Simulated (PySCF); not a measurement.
Compound: C4H6GeN2O.
SMILES: `[C]([Ge@H]([O]CC#N)[NH2])#C`

Torsions of this conformer, `[CH:1]#[C:2][Ge@@H:3]([NH2:4])[O:5][CH2:6][C:7]#[N:8]`: C2–Ge3–O5–C6 -63°, Ge3–O5–C6–C7 77°, H–N4–Ge3–C2 -47°, H–N4–Ge3–C2 -178°.

The closed-shell ground state was solved at several levels (PySCF, density fitting, gas phase). One conformer (not necessarily the lowest) at the GFN2-xTB geometry, without solvent, vibrations or thermal averaging. Relativistic effects, spin–orbit coupling among them, are left out although an element past zinc is present.

```
                       level  basis functions  total energy (Eh)  HOMO (eV)  LUMO (eV)  gap (eV)  dipole (D)
B3LYP/pcJ-1 (pcSseg-1 on Ge)              290         -2417.5508      -7.68      -0.63      7.05        4.38
               PBE0/pcSseg-1              190         -2416.7865      -7.98      -0.46      7.52        4.35
```

Q: Estimate the row for CAM-B3LYP/def2-SVPD, a basis of 229 functions; the other rows only guide the guess.

A: Total energy -2417.1680 Eh, HOMO -9.53 eV, LUMO 0.45 eV, gap 9.98 eV, dipole 4.29 D.

Q: Over all these levels, which gives the widest orbital gap and which the narrowest?

A: CAM-B3LYP/def2-SVPD (range-separated hybrid) has the widest, 9.98 eV, and B3LYP/pcJ-1 (pcSseg-1 on Ge) (global hybrid, 20 % exact exchange) the narrowest, 7.05 eV. Functional and basis both differ between the two, so the spread mixes both effects.

Q: How far do the dipole and the HOMO energy spread over the levels?

A: The dipole runs from 4.29 to 4.38 D (mean 4.34 D) and the HOMO from -9.53 to -7.68 eV.

Time and hardware: 3 timed runs behind this (inputs of 14 atoms) took 70 s to 3.5 min of wall time each, on one thread of Arm Neoverse N1. Among them: PBE0/pcSseg-1 NMR shielding, 70 s; TDDFT CAM-B3LYP/def2-SVPD, 2.3 min. The times give a sense of scale, and aren't a controlled comparison. The hosts were shared with other jobs, which can slow a run.
